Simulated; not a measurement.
`CC(=O)[O][GeH3]` + `[NH2][GeH3]` → `[GeH3][NH][GeH3]` + `CC(=O)O`  (ligand exchange at a Ge–O bond)

Isolated molecules relaxed with PBE0-D4/def2-TZVP; ΔE leaves out vibrations. CCSD(T)/CBS adds triple-zeta CCSD(T) − MP2 to the extrapolated MP2 energy (def2 sets, frozen cores). DFT in def2-TZVPP. B3LYP here is the variant with VWN-RPA as its local correlation; programs differ in this. For Ge outer-core shells are correlated without core-valence functions, which leaves a few kJ/mol of doubt a bond. Scalar relativity is left out up to krypton. One conformer a species, not always the lowest.

| level | ΔE (kJ/mol) |
| --- | --- |
| B3LYP-D4 | 28.1 |
| r2SCANh-D4 | 27.8 |
| BHLYP-D4 | 26.6 |
| CAM-B3LYP-D4 | 28.3 |
| r2SCAN | 28.9 |
| CAM-B3LYP | 28.6 |
| MP2/def2-QZVPP | 24.4 |
| CCSD/CBS(def2) | 24.1 |

**Question.** What does CCSD(T)/CBS give? (An estimate is asked.)

**Answer.** Computed: +24.9 kJ/mol. The listed levels differ from it by 3.2, 2.9, 1.7, 3.4, 4.0, 3.7, -0.5, -0.8 kJ/mol.

Largest T1 diagnostic among the species: 0.015.

Leaving LDA and LC-ωPBE aside and taking each functional with its dispersion term where it has one, the values, not all of them listed here, spread over 7.2 kJ/mol, from HSE06-D4 to B97M-V. At CCSD(T), def2-SVP lies −3.2 kJ/mol from the extrapolated value and def2-TZVPP +0.9 kJ/mol.

CCSD(T)/CBS has its own doubt, a few kJ/mol and more with outer-core shells, so smaller differences from it don't rank the levels.

Wall-clock times of runs on species here (7 to 11 atoms): PBE0-D4/def2-TZVPP single point (4 runs), 1.1 to 3.6 s each; B3LYP-D4/def2-TZVPP single point (4 runs), 1.5 to 5.5 s each; B97M-V/def2-TZVPP single point (4 runs), 3.1 to 11 s each; PBE0-D4/def2-TZVP vibrational analysis (4 runs), 38 s to 3.2 min each. They ran on 2 to 4 threads of Arm Neoverse V1 (where recorded). Some hosts were shared, so the times are rough. The program was a development build.
